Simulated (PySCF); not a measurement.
Isomers of C7H12.

All values: PBE0/def2-SVPD (PySCF) at GFN2-xTB geometries, gas phase, one conformer each. Core orbitals are frozen in the response; Δα² is half the sum of the squared differences of the principal polarisabilities.

Question: Rank by HOMO–LUMO gap, highest first.
A. `[CH3:1]/[CH:2]=[C:3](\[CH3:4])[CH:5]1[CH2:6][CH2:7]1` with C2–C3–C5–C6 37°
B. `[CH3:1][C:2]1=[CH:3][CH2:4][CH2:5][CH2:6][CH2:7]1` with C2–C3–C4–C5 15°, C3–C4–C5–C6 -46°, C4–C5–C6–C7 64°, C5–C6–C7–C2 -48°
C. `[CH2:1]=[CH:2][CH2:3][CH2:4][CH2:5][CH:6]=[CH2:7]` with C1–C2–C3–C4 -119°, C2–C3–C4–C5 -179°, C3–C4–C5–C6 -179°, C4–C5–C6–C7 -119°
D. `[CH3:1][CH2:2][C:3]#[C:4][CH2:5][CH2:6][CH3:7]` with C4–C5–C6–C7 65° (3-heptyne)

Answer: D (7.81 eV), C (7.54 eV), B (7.25 eV), A (6.88 eV).

Question: Rank by polarisability anisotropy Δα, highest first.
A. `[CH3:1][CH2:2][C:3]#[C:4][CH2:5][CH2:6][CH3:7]` with C4–C5–C6–C7 65° (3-heptyne)
B. `[CH2:1]=[CH:2][CH2:3][CH2:4][CH2:5][CH:6]=[CH2:7]` with C1–C2–C3–C4 -119°, C2–C3–C4–C5 -179°, C3–C4–C5–C6 -179°, C4–C5–C6–C7 -119° (1,6-heptadiene)
C. `[CH3:1]/[CH:2]=[C:3](\[CH3:4])[CH:5]1[CH2:6][CH2:7]1` with C2–C3–C5–C6 37°

Answer: B (7.28 Å³), A (5.74 Å³), C (3.85 Å³).

Question: Rank by mean static polarisability, lowest first.
A. `[CH3:1][C:2]1=[CH:3][CH2:4][CH2:5][CH2:6][CH2:7]1` with C2–C3–C4–C5 15°, C3–C4–C5–C6 -46°, C4–C5–C6–C7 64°, C5–C6–C7–C2 -48°
B. `[CH3:1][CH2:2][C:3]#[C:4][CH2:5][CH2:6][CH3:7]` with C4–C5–C6–C7 65°
C. `[CH2:1]=[CH:2][CH2:3][CH2:4][CH2:5][CH:6]=[CH2:7]` with C1–C2–C3–C4 -119°, C2–C3–C4–C5 -179°, C3–C4–C5–C6 -179°, C4–C5–C6–C7 -119° (1,6-heptadiene)
D. `[CH3:1]/[CH:2]=[C:3](\[CH3:4])[CH:5]1[CH2:6][CH2:7]1` with C2–C3–C5–C6 37°

Answer: A (11.99 Å³), D (12.26 Å³), B (12.60 Å³), C (13.00 Å³).

All values together:

```csv
SMILES,μ (D),HOMO (eV),LUMO (eV),α (Å³),Δα (Å³)
CC1=CCCCC1,0.26,-6.63,0.62,11.99,3.94
C=CCCCC=C,0.14,-7.30,0.23,13.00,7.28
CCC#CCCC,0.17,-7.11,0.71,12.60,5.74
C/C=C(\C)C1CC1,0.29,-6.27,0.61,12.26,3.85
```

Conformers: `[CH3:1][C:2]1=[CH:3][CH2:4][CH2:5][CH2:6][CH2:7]1` with C2–C3–C4–C5 15°, C3–C4–C5–C6 -46°, C4–C5–C6–C7 64°, C5–C6–C7–C2 -48°; `[CH2:1]=[CH:2][CH2:3][CH2:4][CH2:5][CH:6]=[CH2:7]` with C1–C2–C3–C4 -119°, C2–C3–C4–C5 -179°, C3–C4–C5–C6 -179°, C4–C5–C6–C7 -119°; `[CH3:1][CH2:2][C:3]#[C:4][CH2:5][CH2:6][CH3:7]` with C4–C5–C6–C7 65°; `[CH3:1]/[CH:2]=[C:3](\[CH3:4])[CH:5]1[CH2:6][CH2:7]1` with C2–C3–C5–C6 37°.

Run times: 4 timed runs behind this (TDDFT PBE0/def2-SVPD; inputs of 19 atoms) took 38 to 62 s of wall time each, on one thread of various Arm Neoverse and Intel Xeon processors. The hosts were shared, so the times are rough.
